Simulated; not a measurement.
Species: Bh+. Configuration: [Rn] 5f14 6d4 7s1 7f1 (not the ground configuration). Calculated with a radial shooting solver on a logarithmic mesh with Libxc functionals: scalar-relativistic Kohn-Sham, PBEsol, spin-unpolarised, spherical densities, finite nucleus; Fermi nuclear charge, rms radius 5.97 fm (estimated from 0.836 A^(1/3) + 0.57 fm).

Unscreened Slater integrals over Kohn-Sham orbitals (cm^-1).

F0(7f,7f): 14335
F2(7f,7f): 7044.6
F4(7f,7f): 4869.4
F6(7f,7f): 3737.3
F0(7f,6d): 21662
F2(7f,6d): 3175.1
F4(7f,6d): 1437.7
G1(7f,6d): 2006.8
G3(7f,6d): 1216.2
G5(7f,6d): 853.95
F0(7f,7s): 21426
G3(7f,7s): 2285.5
F0(7f,5f): 21925
F2(7f,5f): 838.09
F4(7f,5f): 206.83
F6(7f,5f): 108.50
G0(7f,5f): 113.10
G2(7f,5f): 123.57
G4(7f,5f): 96.181
G6(7f,5f): 75.510
F0(6d,6d): 100700
F2(6d,6d): 53459
F4(6d,6d): 35616
F0(6d,7s): 84972
G2(6d,7s): 31753
F0(6d,5f): 126380
F2(6d,5f): 36929
F4(6d,5f): 18346
G1(6d,5f): 14315
G3(6d,5f): 12142
G5(6d,5f): 9577.7
F0(7s,7s): 76647
F0(7s,5f): 97233
G3(7s,5f): 4642.5
F0(5f,5f): 239540
F2(5f,5f): 121000
F4(5f,5f): 80090
F6(5f,5f): 59268

Derived for the open shells (J is the average intra-shell exchange parameter used in DFT+U). 6d: Racah B = F2/49 - 5 F4/441 = 687.2 cm^-1, C = 35 F4/441 = 2827 cm^-1, C/B = 4.11, F4/F2 = 0.666, J = (F2 + F4)/14 = 6362 cm^-1. 7f: F4/F2 = 0.691, F6/F2 = 0.531, J = (286 F2 + 195 F4 + 250 F6)/6435 = 605.8 cm^-1.

Time and hardware: the run behind this needed 0.24 s (wall time) on one thread (processor not recorded).
